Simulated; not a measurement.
The gradient vanishes at this geometry of In2H4 (point group D2h).

```xyz
6

In     0.0000     0.0000    -1.3030
In     0.0000     0.0000     1.3030
H      0.0000     0.0000    -2.9679
H      0.0000     0.0000     2.9679
H      1.3599     0.0000     0.0000
H     -1.3599     0.0000     0.0000
```
Charge 0, spin multiplicity 1.

Problem. Minimum or saddle, according to PBE/def2-TZVP with def2 ECPs, restricted?

Solution. Saddle of order 2, 980i, 878i cm⁻¹. Harmonic wavenumbers (cm⁻¹): 980i, 878i, 54, 216, 317, 425 (the lowest ones). The lowest imaginary mode moves mainly H6, H5. Stepping along it and relaxing lowers the energy by 36.3 kcal/mol: the network is kept, and the end is three-dimensional, 7 bonds (2 H with 2 neighbours, 2 In with 4 neighbours) (that point against this one: H–In 1.70/2.04 against 1.66/1.88 Å; In–In 2.52 against 2.61 Å; sorted bond angles differing by up to 20°; H–In–H–In torsions 55/165° against 0/180°), and the point group is then C2v (saddle of order 2, 378i, 212i cm⁻¹). Further pushes lead 16.8 kcal/mol lower still, to a minimum (three-dimensional, 5 bonds (1 In with 2 neighbours, 1 In with 4 neighbours); Cs). Another start of this set ends 1.48 kcal/mol lower than the final point ([InH2][InH2]; D2d). Spin–orbit coupling is left out, which matters for heavy atoms.
